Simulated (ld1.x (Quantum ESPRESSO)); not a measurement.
Pseudopotential generation for Nb: PAW, PBE, scalar-relativistic.

| Quantity | Value |
| --- | --- |
| Element | Nb (Z = 41) |
| Generator | ld1.x (Quantum ESPRESSO) 7.5 |
| Type | PAW |
| Functional | PBE |
| Relativity | scalar-relativistic |
| Frozen core | [Ar] 3d10 |
| Valence charge | 13 |
| Reference configuration | 4s2 4p6 4d4 5s1 5p0 |
| Partial waves | 4s (bound): rcut 1.50, rcutus 1.65 bohr; 5s (bound): rcut 1.50, rcutus 1.65 bohr; 4p (bound): rcut 1.85, rcutus 2.50 bohr; 5p (bound, empty): rcut 1.85, rcutus 2.50 bohr; 4d (bound): rcut 1.10, rcutus 1.50 bohr; 4d channel at 5.15 Ry: rcut 1.10, rcutus 1.50 bohr |
| Local potential | all-electron potential smoothed inside 1.35 bohr (lloc = -1) |
| Core correction | a·sin(br)/r model core, default radius (ld1.x builds one for every PAW set, though the input has nlcc=.false.) |
| Augmentation charge | BESSEL, radius 1.15 bohr |

Problem. Does this generation succeed?

Solution. No. ld1.x (Quantum ESPRESSO) 7.5 stopped with "find_q: problem finding q": no Bessel wave vectors were found that match the logarithmic derivative at the chosen radius.

The run behind this lasted 0.96 s of wall time on one thread (processor not recorded).
